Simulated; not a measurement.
Input:

```yaml
crystal:
  periodic: [false, false, false]
  atoms:
    - { symbol: Si, position_ang: [-0.7085, -0.6287, -0.4626] }
    - { symbol: Cl, position_ang: [1.6067, -1.3449, 0.1062] }
    - { symbol: H, position_ang: [-0.6534, -1.7032, -1.4685] }
    - { symbol: H, position_ang: [-1.5578, -1.1088, 0.6119] }
    - { symbol: "N", position_ang: [-0.7521, 0.7168, -1.5003] }
    - { symbol: H, position_ang: [0.5979, 0.8043, 1.6991] }
    - { symbol: F, position_ang: [-0.3203, 0.7514, 0.9358] }
    - { symbol: H, position_ang: [1.9407, -0.3179, 1.4813] }
    - { symbol: F, position_ang: [1.6314, 0.5486, 2.2495] }
    - { symbol: H, position_ang: [-0.9586, 0.6181, -2.4771] }
    - { symbol: H, position_ang: [-0.8259, 1.6644, -1.1752] }
basis:
  gaussian: { orbitals: cc-pVDZ }
hamiltonian:
  xc: blyp
  dispersion: d4
relax:
  f_tol: 0.15
  max_steps: 25
  restrain:
    - { distance: [0, 6], at: 2.98, k: 30.0 }
    - { distance: [5, 8], at: 2.18, k: 30.0 }
    - { distance: [7, 1], at: 2.63, k: 30.0 }
    - { distance: [0, 1], at: 2.13, k: 30.0 }
    - { distance: [5, 6], at: 0.88, k: 30.0 }
    - { distance: [7, 8], at: 0.88, k: 30.0 }
```

Command:

```bash
$ dft run input.yaml --threads 2 --pin off --max-ram 3072MiB --backend cpu --events-out ev --progress --plain --runs-dir out
```

Hardware: 2 threads of Intel(R) Xeon(R) Platinum 8488C (Sapphire Rapids), on a shared host.

Problem. Roughly how long does this run take, and how much memory?

Solution. 18 s, with a peak of 0.18 GiB, for 11 ionic steps.
